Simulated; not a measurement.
Someone meant to run PBE/6-31G* in the program on C2H8GaN, charge -1, doublet, geometry from GFN2-xTB (such geometries of metal compounds can be far from the true shape) (a state made from the parent by changing its charge; the spin is typed, not shown lowest) (a gas-phase anion, which may not be bound at this level).

Here is a job for the program.
Input:
```yaml
crystal:
  atoms:
    - {symbol: Ga, position_ang: [-0.16656750, 0.18406714, 0.35077608]}
    - {symbol: C, position_ang: [-1.28147702, -1.40896324, -0.47344622]}
    - {symbol: H, position_ang: [-0.74133276, -1.79709385, -1.34522646]}
    - {symbol: H, position_ang: [-2.27940183, -1.11347452, -0.82164914]}
    - {symbol: H, position_ang: [-1.42687604, -2.25388105, 0.21182952]}
    - {symbol: C, position_ang: [0.24596728, 1.48062425, -1.26442240]}
    - {symbol: H, position_ang: [0.67992935, 0.89162038, -2.08121695]}
    - {symbol: H, position_ang: [0.96653338, 2.27392132, -1.02758056]}
    - {symbol: H, position_ang: [-0.64524762, 1.97798458, -1.66788430]}
    - {symbol: N, position_ang: [1.55313057, -0.65612268, 0.60228937]}
    - {symbol: H, position_ang: [2.34465605, -0.06289626, 0.84329730]}
    - {symbol: H, position_ang: [1.60647643, -1.45936919, 1.22555838]}
basis:
  gaussian:
    orbitals: 6-31G*
hamiltonian:
  xc: pbe
total_charge: -1
magnetization: {spin_polarized: true, initial_magnetization: 1}
```

It wrote (shortened):

```
Error: YAML parse error: error: line 2 column 3: crystal: missing field `lattice` (a structure is typed as `lattice` and `atoms`, a molecule's as `atoms` in Å alone, or read from a run's directory, `checkpoint`)
 --> <input>:2:3
  |
1 | crystal:
2 |   atoms:
  |   ^ crystal: missing field `lattice` (a structure is typed as `lattice` and `atoms`, a molecule's as `atoms` in Å alone, or read from a run's directory, `checkpoint`)
3 |     - {symbol: Ga, position_ang: [-0.16656750, 0.18406714, 0.350776…
4 |     - {symbol: C, position_ang: [-1.28147702, -1.40896324, -0.47344…
  |
```

What went wrong, and how is it mended?

periodic was left out. The program stops before any SCF cycle: `Error: YAML parse error: error: line 2 column 3: crystal: missing field 'lattice' (a structure is typed as 'lattice' and 'atoms', a molecule's as 'atoms' in Å alone, or read from a run's directory, 'checkpoint')`. Mend: periodic: [false, false, false].
```diff
 crystal:
+  periodic: [false, false, false]
   atoms:
```
The mended run converges to -2059.86261 Eh.
